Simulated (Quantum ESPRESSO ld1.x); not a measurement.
Values are calculated unless marked as measured or tabulated.
The fermium ion Fm19+, configuration [Hg] 5f1. Level of theory: Dirac Kohn-Sham, PBEsol, spin-unpolarised, spherical densities, point nucleus; open shells are shared between the two j in proportion to 2j + 1 (ld1.x of Quantum ESPRESSO 7.5).

Normalised radial functions P(r) = r R(r) (large component), r in bohr:

r,6s1/2,5f5/2
0.000664,0.0934,0.0000
0.001007,0.1185,0.0000
0.001526,0.1465,0.0000
0.002313,0.1738,0.0000
0.003506,0.1925,0.0000
0.005315,0.1878,0.0000
0.008057,0.1386,0.0002
0.01221,0.0252,0.0008
0.01852,-0.1427,0.0031
0.02807,-0.2770,0.0121
0.04255,-0.2019,0.0432
0.06449,0.1570,0.1343
0.09777,0.3954,0.3398
0.1482,-0.0759,0.6315
0.2247,-0.5413,0.7067
0.3406,0.2764,0.1274
0.5162,0.6612,-0.8840
0.7889,-0.7933,-1.2595
1.196,-1.1025,-0.6571
1.813,-0.2521,-0.1097
2.748,-0.0083,-0.0034

6s1/2: eigenvalue -401.11 eV, 5 radial nodes at r = 0.0131, 0.0551, 0.142, 0.308, 0.642 bohr, <r> = 1.03 bohr, 90 % of the charge inside 1.42 bohr. 5f5/2: eigenvalue -377.91 eV, 1 radial node at r = 0.360 bohr, <r> = 0.791 bohr, 90 % of the charge inside 1.16 bohr.

Cost: the calculation behind this needed 0.87 s on one thread (processor not recorded).
